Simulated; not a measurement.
Reactions of `P[SiH2][GaH2]`.

Computed with an electronic-structure code on PBE0-D4/def2-TZVP structures; ΔE is electronic, products minus reactants. CBS: MP2 limit from def2 TZ/QZ plus the TZ coupled-cluster correction, frozen cores. This one scheme is used for every species. Elements past krypton have def2 core potentials. For Ga, Sb, Se outer-core shells are correlated without core-valence functions, which leaves a few kJ/mol of doubt a bond. Scalar relativity is left out up to krypton. One conformer a species, not always the lowest.

Question: Order these by ΔE at CCSD(T)/CBS, lowest first. (Best estimate.)
A. `P[SiH2][GaH2]` + `[OH][SbH2]` → `[GaH2][O][SbH2]` + `[SiH3]P`
B. `P[SiH2][GaH2]` + NH₃ → `[NH2][GaH2]` + `[SiH3]P`
C. `P[SiH2][GaH2]` + `N=CF` → `F/C=N/P` + `[SiH3][GaH2]`
D. `P[SiH2][GaH2]` + H₂Se → `[GaH2][SeH]` + `[SiH3]P`

Answer: D (-100.9 kJ/mol), A (-62.7 kJ/mol), B (-37.7 kJ/mol), C (+53.2 kJ/mol).

Largest T1 diagnostic: 0.016, for `[GaH2][O][SbH2]`.

Wall times of runs on species here: PBE0-D4/def2-TZVP vibrational analysis (11 runs), 4.5 s to 2.4 min each. They ran on 2 to 4 threads of various AMD EPYC, Arm Neoverse and Intel Xeon processors (where recorded). Some shared hosts; development build.
